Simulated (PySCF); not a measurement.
CH5B (SMILES BC), singlet, at the geometry optimised at the base level. Base run: HF/def2-SVP, frequencies in PySCF.

The PySCF input:
```python
from pyscf import gto, scf
from pyscf.hessian import thermo

mol = gto.M(
    atom='''
B    -0.44024025   -0.75436998    0.11262179
H    -0.01860809   -1.61397053    0.84053622
H    -1.51746346   -0.92368386   -0.39479240
C     0.35789819    0.58183041   -0.10912712
H     0.01340957    1.25904938    0.68727137
H     0.13915838    1.07866455   -1.05563925
H     1.43731570    0.48080787    0.01427778
''',
    basis='def2-svp',
    verbose=3,
)

mf = scf.RHF(mol)
mf.kernel()
hess = mf.Hessian().kernel()
freq = thermo.harmonic_analysis(mf.mol, hess)
thermo.dump_normal_mode(mf.mol, freq)
th = thermo.thermo(mf, freq['freq_au'], 298.15, 101325)
thermo.dump_thermo(mf.mol, th)
```

The base run was repeated with changes; each row names its change, and settings that it needs were set with it.

| change | lowest frequency (cm⁻¹, imaginary negative) | highest frequency (cm⁻¹) | ZPE (kcal/mol) | G - E (kcal/mol) | S (cal/mol/K) | symmetry number |
|---|---|---|---|---|---|---|
| base | 142 | 3273 | 36.71 | 22.05 | 59.3 | 1 |
| rotations projected out = off | -1 | 3273 | 36.71 | 18.92 | 71.8 | 1 |
| basis, same geometry = STO-3G | 489 | 3690 | 42.64 | 28.37 | 56.6 | 1 |
| temperature (K) = 200 | 142 | 3273 | 36.71 | 27.64 | 54.6 | 1 |
| geometry = optimised, then displaced by 0.05 Å | 327 | 3298 | 34.80 | 20.34 | 58.0 | 1 |
| pressure (Pa) = 100 | 142 | 3273 | 36.71 | 17.95 | 73.0 | 1 |
| temperature (K) = 1000 | 142 | 3273 | 36.71 | -28.32 | 82.5 | 1 |
| geometry = the start, not optimised at this level | -359 | 3300 | 36.96 | 22.71 | 56.7 | 1 |
| basis, same geometry = cc-pVDZ | 119 | 3271 | 36.63 | 21.89 | 59.6 | 1 |

Harmonic values, unscaled, for an ideal gas; the base geometry was optimised at the base level, and rows that don't name a geometry use it.
